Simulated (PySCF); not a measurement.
These 2 structures share the formula C4H6CuN (singlet state). Method used: PySCF, PBE0-D3(BJ)/def2-SVP geometry optimisation, gas phase. One conformer each; no zero-point energy, no entropy. No frequencies were run at this level. Point groups hold within 0.08 Å.

Question: Rank from lowest to highest electronic energy at this level (kJ/mol).
A. `C=[CH][Cu]<-[C-]#[N+]C` (Cu(CNMe)(vinyl))
B. Cu(NCMe)(vinyl) (`C=[CH][Cu]<-[N]#CC`)

Answer: B (0.0), A (59.2).

| SMILES | E (Eh) | E rel (kJ/mol) | dipole (D) | point group | A, B, C (MHz) |
| --- | --- | --- | --- | --- | --- |
| C=[CH][Cu]<-[N]#CC | -1850.38815 | 0.0 | 9.48 | – | 28021, 845.8, 825.3 |
| C=[CH][Cu]<-[C-]#[N+]C | -1850.36561 | 59.2 | 8.76 | – | 27848, 840.6, 820.3 |

How do the relative energies change in single points at B3LYP/pcSseg-1 (pcSseg-2 on Cu) (no added dispersion term) on the same geometries?

| SMILES | PBE0-D3(BJ)/def2-SVP (kJ/mol) | B3LYP/pcSseg-1 (pcSseg-2 on Cu) (kJ/mol) | shift |
| --- | --- | --- | --- |
| C=[CH][Cu]<-[N]#CC | 0.0 | 0.0 | 0.0 |
| C=[CH][Cu]<-[C-]#[N+]C | 59.2 | 63.5 | +4.3 |

Each column counts from its own lowest isomer. The order is unchanged; the largest shift is 4.3 kJ/mol.

Wall time of the runs with 12 atoms in the input: B3LYP/pcSseg-1 Cu:pcSseg-2 NMR shielding (2 runs), 20 to 43 s each; PBE0-D3(BJ)/def2-SVP geometry optimisation (2 runs), 89 s to 2 min each. They ran on one thread of Arm Neoverse V1 or Intel Xeon at 2.7 GHz. Each time covers all that its run computed. The hosts were shared with other jobs.
